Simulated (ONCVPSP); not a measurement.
## Transferability test, ONCV potential for Sr (Z = 38)

```json
{
 "Element": "strontium",
 "Generator": "ONCVPSP 4.0.1",
 "Type": "optimised norm-conserving Vanderbilt (ONCV)",
 "Functional": "PBE",
 "Relativity": "scalar-relativistic",
 "Frozen core": "[Kr]",
 "Valence charge": "2",
 "Reference configuration": "5s2",
 "Partial waves": "5s: rc 3.70 bohr, ncon 4, nbas 7, qcut 1.5 1/bohr, 2 projectors, debl 0.6 Ha; p scattering state at 0.32 Ha: rc 2.85 bohr, ncon 4, nbas 9, qcut 3 1/bohr, 2 projectors, debl 1.8 Ha; d scattering state at 0.04 Ha: rc 3.50 bohr, ncon 3, nbas 7, qcut 2.6 1/bohr, 2 projectors, debl 3.2 Ha",
 "Local potential": "polynomial inside 1.90 bohr (lpopt 5, dvloc0 2 Ha)",
 "Core correction": "none"
}
```

In the d channel the program set the typed energies aside and used -0.047, 3.153 Ha.

Energies are relative to the spin-unpolarised reference configuration 5s2; without spin polarisation the order of configurations can differ from experiment. Not all tests gave a result: 1 of 4 tests not solved or not reliable.

```
valence configuration  charge  ΔE all-electron (eV)  error AE − PS (meV)
                  5s1      +1                 5.885                 +4.2
                5s1.5    +0.5                 2.339                 -1.0
              5s1 5p1       0                 2.299                 +0.6
```

Note: ghosts flagged at negative energy: p at -12.9 eV; GHOST(+) flagged for s at 11.0 eV, d at 85.6 eV. A true bound ghost makes a file unfit for plane-wave use.

The ONCVPSP run behind this took 4.1 s of wall time on one thread (processor not recorded).
